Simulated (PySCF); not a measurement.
HBe, charge +1, singlet, at a GFN2-xTB geometry (such geometries of metal compounds can be far from the true shape).

Input for PySCF:
```python
from pyscf import gto, scf, dft, solvent

mol = gto.M(
    atom='''
Be   -0.00000000   -0.00000000   -0.27954691
H     0.00000000    0.00000000    1.11818766
''',
    basis='6-31g*',
    charge=1,
    verbose=4,
)

mf = dft.RKS(mol)
mf.xc = 'm062x'
mf = mf.PCM()
mf.with_solvent.method = 'COSMO'
mf.with_solvent.eps = 46.826
mf.kernel()
```

What does this run give for the HOMO energy, nuclear repulsion energy, total energy, Mulliken (on the basis functions themselves) charges in atom order?


```
Quantity                                                                         Value
------------------------------------------------------------------  ------------------
HOMO energy                                                                  -11.52 eV
nuclear repulsion energy                                                     1.5144 Eh
total energy                                                               -15.0920 Eh
Mulliken (on the basis functions themselves) charges in atom order  Be1 1.03, H2 -0.03
```
